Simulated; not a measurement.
Program: an electronic-structure code. Geometries: PBE0-D4/def2-TZVP. ΔE: electronic, gas phase. CCSD(T)/CBS adds triple-zeta CCSD(T) − MP2 to the extrapolated MP2 energy (def2 sets, frozen cores). This one scheme is used for every species. Functionals use def2-TZVPP. B3LYP here is the variant with VWN-RPA as its local correlation; programs differ in this. For Ti outer-core shells are correlated without core-valence functions, which leaves a few kJ/mol of doubt a bond. Scalar relativity is left out up to krypton. One conformer a species, not always the lowest.

`C[O][Ti]([OH])([F])[F]` + H–F → `[OH][Ti]([F])([F])[F]` + CH₃OH  (ligand exchange at a Ti–O bond)

CCSD(T)/CBS gives -17.1 kJ/mol.

Q: Another level gave -25.6 kJ/mol. Which?
A. B3LYP-D4/def2-TZVPP
B. ωB97M-V/def2-TZVPP
C. SCS-MP2/def2-TZVPP
D. MP2/def2-TZVPP

A: A. B3LYP-D4 -25.6, ωB97M-V -32.3, MP2/def2-TZVPP -15.6, SCS-MP2/def2-TZVPP -21.1 kJ/mol.

Largest T1 diagnostic among the species: 0.023, so the coupled-cluster value is less sure than usual.

The D4 term adds +6.3 kJ/mol with B3LYP and +3.7 kJ/mol with PBE0; it sums over pairs of atoms, weighted by their polarisabilities, and B3LYP, whose exchange is more repulsive, gets the larger term. In def2-TZVPP, CCSD(T) changes the Hartree–Fock value by +15.2 kJ/mol (the triples alone add +3.7 kJ/mol) and MP2 changes it by +19.8 kJ/mol.

CCSD(T)/CBS has its own doubt, a few kJ/mol and more with outer-core shells, so smaller differences from it don't rank the levels.

Wall-clock times of runs on species here (2 to 10 atoms): PBE0-D4/def2-TZVPP single point (4 runs), 0.15 to 2.1 s each on 2 to 4 threads, plus one NVIDIA H100 GPU for one of the runs; PBE0-D4/def2-TZVP vibrational analysis (3 runs), 1.2 to 54 s each on 2 to 4 threads. They ran on AMD EPYC 7R13 or Arm Neoverse V2 (where recorded). Some hosts and some GPUs were shared with other jobs. The program was a development build.
